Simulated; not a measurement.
Mean bond length (Å) of eight silicon and germanium compounds: PBE-D3(BJ) beside r2SCAN-D4, computed with an electronic-structure code for isolated molecules in the bases named; differences from unrounded values. The eight are the first of their class met in an unordered collection, after screening for sound electronic states; none was chosen by its value. Each level has its own optimised geometry.

```
molecule                                                     basis  r2SCAN-D4  PBE-D3(BJ)  difference
--------------------------------------------------------  --------  ---------  ----------  ----------
3-silyloxypropanenitrile (C₃H₇NOSi), SMILES N#CCCO[SiH3]  def2-SVP      1.344       1.353       0.009
C₃H₆OSi, SMILES O[Si@@H](C#C)C                            def2-SVP      1.343       1.352       0.009
ClFH5NSi2, SMILES N[Si@@H](Cl)[SiH2]F                     def2-SVP      1.589       1.599       0.010
B(Cl)(Me)(OSiH3) (CH6BClOSi), SMILES CB(Cl)O[SiH3]        def2-SVP      1.415       1.424       0.009
FH5O3Si2, SMILES O[Si](O)(O)[SiH2]F                       def2-SVP      1.484       1.495       0.012
C₄H₆OSi, SMILES O=C1CC=C[SiH2]1                           def2-SVP      1.402       1.409       0.008
Si(Cl)2(F)(SiH3) (Cl2FH3Si2), SMILES Cl[Si](Cl)(F)[SiH3]  def2-SVP      1.791       1.802       0.011
C3H13NSi2, SMILES CNC(C)([SiH3])[SiH3]                    def2-SVP      1.384       1.392       0.008
```

PBE-D3(BJ) lies below r2SCAN-D4 in 0 and above it in 8 of the eight; the mean signed difference is 0.009 and the largest 0.012 Å.
